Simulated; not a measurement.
(H2In-mu-OEt)2 (C4H14In2O2). Total charge 0; singlet. Geometry PBE-D4/def2-SVP.

```xyz
22

In   -0.9245    1.2257    0.9244
H    -2.3908    1.0453    1.8163
H     0.1615    2.5262    0.5419
O    -1.1913    0.0700   -0.9361
C    -1.0091    0.7036   -2.1988
C    -1.4341   -0.2127   -3.3378
In   -0.0263   -1.7383   -0.4492
H    -1.1573   -2.9627   -0.0036
H     1.4407   -1.6591   -1.3757
O     0.3180   -0.5402    1.3699
C     1.6327   -0.3717    1.8881
C     1.6022    0.3078    3.2506
H    -1.6216    1.6352   -2.2263
H     0.0533    1.0205   -2.3430
H    -0.8106   -1.1330   -3.3628
H    -1.3181    0.2902   -4.3185
H    -2.4926   -0.5176   -3.2221
H     2.1131   -1.3736    1.9871
H     2.2734    0.2168    1.1851
H     2.6242    0.4142    3.6671
H     1.1676    1.3287    3.1770
H     0.9897   -0.2755    3.9665
```

In the def2 sets In takes a core potential; there is no spin–orbit coupling.

Q: Estimate the orbital energies around the gap (eV) with PBE-D4/def2-SVP, PBE-D4/def2-TZVP, BLYP-D4/def2-TZVP, r2SCAN-D4/def2-TZVP, PBE0-D4/def2-TZVP.

A: 
```json
{"orbital": "HOMO−5", "PBE-D4/def2-SVP": "-7.30", "PBE-D4/def2-TZVP": "-7.37", "BLYP-D4/def2-TZVP": "-7.27", "r2SCAN-D4/def2-TZVP": "-7.68", "PBE0-D4/def2-TZVP": "-8.71"}
{"orbital": "HOMO−4", "PBE-D4/def2-SVP": "-7.00", "PBE-D4/def2-TZVP": "-7.07", "BLYP-D4/def2-TZVP": "-6.98", "r2SCAN-D4/def2-TZVP": "-7.38", "PBE0-D4/def2-TZVP": "-8.44"}
{"orbital": "HOMO−3", "PBE-D4/def2-SVP": "-6.97", "PBE-D4/def2-TZVP": "-7.03", "BLYP-D4/def2-TZVP": "-6.93", "r2SCAN-D4/def2-TZVP": "-7.31", "PBE0-D4/def2-TZVP": "-8.26"}
{"orbital": "HOMO−2", "PBE-D4/def2-SVP": "-6.63", "PBE-D4/def2-TZVP": "-6.70", "BLYP-D4/def2-TZVP": "-6.60", "r2SCAN-D4/def2-TZVP": "-6.98", "PBE0-D4/def2-TZVP": "-8.01"}
{"orbital": "HOMO−1", "PBE-D4/def2-SVP": "-6.21", "PBE-D4/def2-TZVP": "-6.35", "BLYP-D4/def2-TZVP": "-6.26", "r2SCAN-D4/def2-TZVP": "-6.66", "PBE0-D4/def2-TZVP": "-7.74"}
{"orbital": "HOMO", "PBE-D4/def2-SVP": "-5.98", "PBE-D4/def2-TZVP": "-6.12", "BLYP-D4/def2-TZVP": "-6.04", "r2SCAN-D4/def2-TZVP": "-6.44", "PBE0-D4/def2-TZVP": "-7.66"}
{"orbital": "LUMO", "PBE-D4/def2-SVP": "-1.15", "PBE-D4/def2-TZVP": "-1.33", "BLYP-D4/def2-TZVP": "-1.24", "r2SCAN-D4/def2-TZVP": "-0.99", "PBE0-D4/def2-TZVP": "-0.59"}
{"orbital": "LUMO+1", "PBE-D4/def2-SVP": "-0.65", "PBE-D4/def2-TZVP": "-0.92", "BLYP-D4/def2-TZVP": "-0.85", "r2SCAN-D4/def2-TZVP": "-0.58", "PBE0-D4/def2-TZVP": "-0.05"}
{"orbital": "LUMO+2", "PBE-D4/def2-SVP": "-0.42", "PBE-D4/def2-TZVP": "-0.64", "BLYP-D4/def2-TZVP": "-0.56", "r2SCAN-D4/def2-TZVP": "-0.23", "PBE0-D4/def2-TZVP": "0.09"}
{"orbital": "LUMO+3", "PBE-D4/def2-SVP": "-0.13", "PBE-D4/def2-TZVP": "-0.36", "BLYP-D4/def2-TZVP": "-0.31", "r2SCAN-D4/def2-TZVP": "0.01", "PBE0-D4/def2-TZVP": "0.40"}
{"orbital": "LUMO+4", "PBE-D4/def2-SVP": "0.00", "PBE-D4/def2-TZVP": "-0.23", "BLYP-D4/def2-TZVP": "-0.23", "r2SCAN-D4/def2-TZVP": "0.09", "PBE0-D4/def2-TZVP": "0.62"}
{"orbital": "LUMO+5", "PBE-D4/def2-SVP": "0.50", "PBE-D4/def2-TZVP": "0.08", "BLYP-D4/def2-TZVP": "0.12", "r2SCAN-D4/def2-TZVP": "0.81", "PBE0-D4/def2-TZVP": "0.74"}
```

Wall time of the runs with 22 atoms in the input: PBE-D4/def2-SVP single point, 3.6 s; r2SCAN-D4/def2-TZVP single point, 4.7 s; BLYP-D4/def2-TZVP single point, 4.9 s; PBE-D4/def2-TZVP single point, 6.5 s; PBE0-D4/def2-TZVP single point, 6.5 s. They ran on one NVIDIA H100 GPU, with 2 threads of AMD EPYC 7R13. Launch command: `dft run in.yaml --threads 2 --pin off --events-out ev --progress --plain --max-ram 32768MiB --backend cuda --devices 0, --max-vram 18GiB`. This isn't a like-for-like benchmark. The hosts and some GPUs were shared, and the program was a development build.
